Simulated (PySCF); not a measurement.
# Electronic absorption of [Nb(PH3)(CO)5]-

Species: [Nb(PH3)(CO)5]-, C₅H₃NbO₅P (charge -1 and singlet state).
SMILES: `[O+]#[C-]->[Nb-](<-[PH3])(<-[C-]#[O+])(<-[C-]#[O+])(<-[C-]#[O+])<-[C-]#[O+]`

Level of theory: TDDFT PBE0/def2-SVPD, vertical, gas phase, core orbitals frozen in the response, def2 core potentials past Kr in PySCF. Isolated species at its PBE0-D3(BJ)/def2-SVP geometry, gas phase. Spin–orbit coupling is left out. The geometry's basis has no diffuse functions, a weakness for an anion.

Question: Predict the UV-vis stick spectrum at this level.

Answer: 

| state | E (eV) | E (hartree) | f | main configurations (H = HOMO, L = LUMO) |
| --- | --- | --- | --- | --- |
| S1 | 2.60 | 0.0957 | 0.0001 | H-2→L (79%) |
| S2 | 2.66 | 0.0976 | 0.0027 | H-1/H→L (≥79%), H-2→L+1/L+2 (≥14%) |
| S3 | 2.66 | 0.0977 | 0.0026 | H-1/H→L (≥72%), H-2→L+1/L+2 (≥14%) |
| S4 | 2.78 | 0.1023 | 0.0000 | H-1/H→L+1/L+2 (≥95%) |
| S5 | 2.90 | 0.1065 | 0.0000 | H-1/H→L+1/L+2 (≥79%) |
| S6 | 2.97 | 0.1090 | 0.0001 | H-1/H→L+1/L+2 (≥88%) |
| S7 | 3.09 | 0.1136 | 0.015 | H-1/H→L+1/L+2 (≥86%) |
| S8 | 3.19 | 0.1171 | 0.0035 | H-1/H→L+3 (≥52%), H-2→L+1/L+2 (≥39%) |
| S9 | 3.20 | 0.1178 | 0.0050 | H-1/H→L+3 (≥55%), H-2→L+1/L+2 (≥37%) |

Triplets (Tamm–Dancoff): T1 2.24 eV, H-1/H→L (≥80%); T2 2.24 eV, H-1/H→L (≥80%); T3 2.42 eV, H-2→L (75%), H-1/H→L+1/L+2 (≥8%).

The lowest singlet comes at 476 nm (251 kJ/mol) in the visible; it is dark (f under 0.0005); its leading configuration is HOMO-2→LUMO (79%). The strongest level in the table is S7 at 3.09 eV (401 nm, f = 0.015). S2/S3 lie within about 0.01 eV of each other. For S1 the Löwdin share of niobium is 41% in HOMO-2 and 13% in LUMO; for S7 the Löwdin share of niobium is 43% in HOMO-1 and at most 10% in LUMO+1. Orbital energies (eV): HOMO-3 -5.54, HOMO-2 -1.60, HOMO-1 -1.45, HOMO -1.45, LUMO 2.34, LUMO+1 2.78, LUMO+2 2.79. Of the 9 states listed, 1 reaches f = 0.01 and 4 stay under 0.0005. The listed states span 0.60 eV. 9 computed singlets (S1 to S9) lie in the visible range (380 to 750 nm), the largest f among them at 401 nm, f = 0.015; light of that wavelength is violet, and its complementary colour is yellow-green; a Tamm–Dancoff triplet lies at 553 nm, without intensity as long as spin–orbit coupling is left out. No detachment energy is given for this anion; states above it aren't bound, and a finite basis only mimics them. Orbitals of the list HOMO-3 to LUMO+2 that lie within 0.01 eV of each other are written together with a slash and their weights summed (≥ marks a lower bound); for degenerate orbitals outside that list single weights are arbitrary. The window holds the lowest 10 singlets. The highest level found (3.32 eV, f 0.0000 so far) is left out, since the window may have cut off a degenerate partner.

Time and hardware: a run of the TDDFT PBE0/def2-SVPD calculation behind this (15 atoms in its input) took 2.2 min on one thread of Arm Neoverse V1, with a peak memory of 1.5 GiB. The host was shared, so the time is rough.
